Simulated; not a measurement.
A nudged elastic band was laid between two geometries of BH3O2 + H2S (9 atoms, charge 0, multiplicity 1).

Level of theory: RKS PBE0-D4/def2-SVP.

```yaml
movable_images: 7
climbing_image: yes
spring: 5.0 eV/Å²
optimiser: quadratic models (default)
start_path: through a guess of the saddle point
force_threshold: 0.03 eV/Å
iteration_limit: 60
end_points: relaxed
```

Initial state:

```xyz
9
Properties=species:S:1:pos:R:3
B 0.831 -0.456 -0.375
H 1.507 0.157 0.419
O 0.220 0.247 -1.364
O 0.675 -1.803 -0.330
H -0.884 2.002 1.788
S -1.876 1.220 1.313
H -0.281 -0.333 -1.952
H 1.124 -2.209 0.416
H -1.315 1.176 0.084
```

Final state:

```xyz
9
Properties=species:S:1:pos:R:3
B -0.297 -0.601 -0.525
H 1.624 1.999 1.823
O -0.252 0.034 -1.721
O 0.500 -1.683 -0.305
H 0.965 1.642 1.681
S -1.441 0.017 0.766
H 0.389 -0.378 -2.313
H 0.418 -2.072 0.570
H -1.906 1.043 0.025
```

Task: What changes between the two ends?

Result: Bonds broken: B1–H2, H5–S6. Bonds formed: B1–S6, H2–H5. BH3O2 + H2S becomes BH3O2S + H2.

Task: Give the energies along the band, and the barrier.

Result: It converged. The highest image is number 4 of 0 to 8, 143.4 kJ/mol above the first end and 173.9 kJ/mol above the last; the last end lies 30.5 kJ/mol below the first. A vibrational analysis at the climbing image gives one clearly imaginary mode, 956i cm⁻¹: a first-order saddle point. The orbitals stay closed-shell, which can raise the energy where a bond breaks towards radicals; this wasn't checked here.

| image | path coordinate (Å) | energy (kJ/mol) | B1–H2 (Å) | H5–S6 (Å) | B1–S6 (Å) |
| --- | --- | --- | --- | --- | --- |
| 0 | 0.00 | 0.0 | 1.21 | 1.35 | 3.60 |
| 1 | 0.74 | 1.3 | 1.21 | 1.35 | 3.41 |
| 2 | 1.48 | 6.5 | 1.21 | 1.35 | 3.27 |
| 3 | 2.22 | 38.1 | 1.22 | 1.37 | 2.80 |
| 4 | 2.96 | 143.4 | 1.36 | 1.68 | 2.19 |
| 5 | 3.77 | 31.5 | 2.04 | 2.27 | 1.88 |
| 6 | 4.58 | -24.4 | 2.75 | 2.75 | 1.83 |
| 7 | 5.39 | -30.2 | 3.47 | 3.04 | 1.83 |
| 8 | 6.20 | -30.5 | 4.00 | 3.04 | 1.83 |

Task: What is the geometry of the highest image?

Result: 
```xyz
9
Properties=species:S:1:pos:R:3
B 0.380 -0.123 -0.160
H 1.177 0.750 0.516
O 0.266 0.421 -1.414
O 0.729 -1.441 0.031
H 0.241 0.834 0.926
S -1.363 0.349 1.084
H -0.048 -0.246 -2.033
H 0.391 -1.839 0.836
H -1.773 1.295 0.214
```

Task: What are the harmonic wavenumbers there?

Result: 956i, 185, 233, 276, 326, 365, 495, 615, 721, 892, 961, 999, 1145, 1234, 1336, 1439, 1719, 2088, 2735, 3905, 3953 cm⁻¹.

Run time: 98 s on 2 threads of Intel(R) Xeon(R) 6975P-C (Granite Rapids) (shared host), peak memory 0.17 GiB.
